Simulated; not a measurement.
Reactions of F2GaHO, SMILES `[OH][Ga]([F])[F]`.

Program: an electronic-structure code. Geometries: PBE0-D4/def2-TZVP. ΔE: electronic, gas phase. CCSD(T)/CBS is the MP2 limit (def2-TZVPP, def2-QZVPP) plus CCSD(T) − MP2 in def2-TZVPP, frozen cores. This one scheme is used for every species. DFT in def2-TZVPP. B3LYP here is the variant with VWN-RPA as its local correlation; programs differ in this. Open shells (•) are unrestricted, without spin–orbit coupling. For Br, Ga outer-core shells are correlated without core-valence functions, which leaves a few kJ/mol of doubt a bond. Scalar relativity is left out up to krypton. One conformer a species, not always the lowest.

```
                                                      reaction  B3LYP-D4 (kcal/mol)  CCSD/CBS(def2) (kcal/mol)  MP2/CBS(def2) (kcal/mol)  CCSD(T)/CBS(def2) (kcal/mol)
`[OH][Ga]([F])[F]` + `O[SiH3]` → `[F][Ga]([F])[O][SiH3]` + H₂O                 -2.7                       -3.6                      -3.3                          -3.5
                  `[OH][Ga]([F])[F]` → `[F][Ga][F]`• + `[OH]`•                 98.4                      106.0                     115.3                         108.4
            `[OH][Ga]([F])[F]` + H–F → `[F][Ga]([F])[F]` + H₂O                 -3.8                       -3.0                      -2.3                          -2.7
          `[OH][Ga]([F])[F]` + HBr → `[OH][Ga]([F])[Br]` + H–F                -11.1                      -12.5                     -13.4                         -12.6
           `[OH][Ga]([F])[F]` + H₂S → `[F][Ga]([F])[SH]` + H₂O                 -9.6                       -9.7                     -10.1                         -10.0
          `[OH][Ga]([F])[F]` + H₂O → `[OH][Ga]([OH])[F]` + H–F                  5.2                        4.2                       3.5                           3.9
      `[OH][Ga]([F])[F]` + CH₃OH → `O[CH2][Ga]([OH])[F]` + H–F                 21.5                       21.2                      20.3                          20.3
          `[OH][Ga]([F])[F]` + HCl → `[OH][Ga]([F])[Cl]` + H–F                 -8.3                       -9.4                     -10.1                          -9.6
```

Largest T1 diagnostic: 0.017, for `[F][Ga][F]`•.

Wall times of runs on species here (2 to 9 atoms): PBE0-D4/def2-TZVPP single point (17 runs), 0.15 to 7 s each on 2 to 4 threads; B3LYP-D4/def2-TZVPP single point (17 runs), 0.25 to 9.1 s each on 2 to 4 threads; CCSD(T)/def2-QZVPP single point (8 runs), 0.75 to 87 s each on 2 threads, plus one NVIDIA H100 GPU for one of the runs; CCSD(T)/def2-TZVPP single point (17 runs), 0.25 s to 2.6 min each on 2 to 4 threads; MP2/def2-QZVPP single point (9 runs), 3.3 to 34 s each on 2 to 4 threads; PBE0-D4/def2-TZVP vibrational analysis (16 runs), 0.8 s to 2.9 min each on 2 to 4 threads. They ran on various AMD EPYC and Arm Neoverse processors (where recorded). Some hosts and some GPUs were shared, and the program was a development build.
